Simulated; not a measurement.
Gas-phase electronic energies from the program, PBE0-D4/def2-TZVP geometries. CCSD(T)/CBS adds triple-zeta CCSD(T) − MP2 to the extrapolated MP2 energy (def2 sets, frozen cores). This one scheme is used for every species. DFT in def2-TZVPP. Each species was taken in one conformer, which may not be the lowest.

Consider the ligand exchange at the Al–C bond: `N[CH]([AlH2])[SiH3]` + `NBO` → `OB[NH][AlH2]` + `NC[SiH3]`.

`N[CH]([AlH2])[SiH3]`:

Z-matrix (Å, degrees):
```
C
Al 1 1.963
Si 1 1.878 2 106.6
N 1 1.464 2 112.1 3 118.0
H 1 1.107 2 107.4 3 -114.3
H 2 1.587 1 119.4 3 53.2
H 2 1.588 1 119.1 3 -128.2
H 3 1.492 1 110.7 2 47.7
H 3 1.489 1 110.6 2 -72.2
H 3 1.491 1 110.6 2 167.0
H 4 1.012 1 112.3 2 174.3
H 4 1.011 1 113.1 2 51.7
```

`NBO`:

Cartesian coordinates in Å:
```
N 0.530 0.631 0.680
B -0.342 -0.177 -0.055
O 0.094 -0.706 -1.242
H 1.465 0.840 0.372
H 0.275 1.049 1.555
H -1.449 -0.393 0.360
H -0.573 -1.243 -1.670
```

`OB[NH][AlH2]`:

Cartesian coordinates in Å:
```
O -0.786 0.653 1.623
B -0.148 -0.490 1.240
N 0.345 -0.701 -0.083
Al 0.264 0.401 -1.489
H -0.876 1.310 0.925
H -0.017 -1.331 2.085
H 0.792 -1.600 -0.202
H 0.879 -0.035 -2.875
H -0.452 1.792 -1.223
```

`NC[SiH3]`:

Z-matrix (Å, degrees):
```
C
Si 1 1.883
N 1 1.458 2 110.1
H 1 1.102 2 109.4 3 -127.3
H 1 1.095 2 107.0 3 118.1
H 2 1.489 1 110.0 3 174.3
H 2 1.490 1 109.4 3 55.2
H 2 1.485 1 111.0 3 -64.6
H 3 1.012 1 111.3 2 178.1
H 3 1.012 1 110.9 2 -62.8
```

(1) Is it downhill or uphill in electronic energy at CCSD(T)/CBS, and by how much? (Estimate.)

(2) What do these levels give: r2SCAN-D4, PBE0-D4, ωB97X-V, B2PLYP, r2SCAN, HF/def2-TZVPP, MP2/def2-TZVPP, SCS-MP2/def2-TZVPP, CCSD/def2-TZVPP, CCSD(T)/def2-TZVPP, HF/def2-QZVPP, CCSD/CBS(def2)? (An estimate is asked.)

Largest T1 diagnostic among the species: 0.012.

Answers

(1) Computed: Downhill: ΔE = -90.4 kJ/mol.

(2) The program gave: r2SCAN-D4 -88.1, PBE0-D4 -82.3, ωB97X-V -88.4, B2PLYP -93.5, r2SCAN -88.7, HF/def2-TZVPP -102.5, MP2/def2-TZVPP -92.2, SCS-MP2/def2-TZVPP -94.9, CCSD/def2-TZVPP -93.7, CCSD(T)/def2-TZVPP -92.5, HF/def2-QZVPP -103.0, CCSD/CBS(def2) -91.7 kJ/mol.

The D4 term adds +3.3 kJ/mol with B3LYP and +1.9 kJ/mol with PBE0; it sums over pairs of atoms, weighted by their polarisabilities, and B3LYP, whose exchange is more repulsive, gets the larger term. In def2-TZVPP, CCSD(T) changes the Hartree–Fock value by +10.0 kJ/mol (the triples alone add +1.3 kJ/mol) and MP2 changes it by +10.2 kJ/mol.

B3LYP here is the variant with VWN-RPA as its local correlation; programs differ in this.

Wall-clock times of runs on species here (7 to 12 atoms): PBE0-D4/def2-TZVPP single point (4 runs), 1.8 to 3.2 s each on 2 to 4 threads; r2SCAN-D4/def2-TZVPP single point (4 runs), 2.9 to 6 s each on 2 to 4 threads; wB97X-V/def2-TZVPP single point (4 runs), 3.9 to 8 s each on 2 to 4 threads; MP2/def2-QZVPP single point (3 runs), 14 to 28 s each on 2 to 4 threads; CCSD(T)/def2-TZVPP single point (4 runs), 18 s to 1.8 min each on 2 to 4 threads; PBE0-D4/def2-TZVP vibrational analysis (3 runs), 62 s to 1.8 min each on 2 threads. They ran on Arm Neoverse V1 or Arm Neoverse V2 (where recorded). Some hosts were shared with other jobs. The program was a development build.
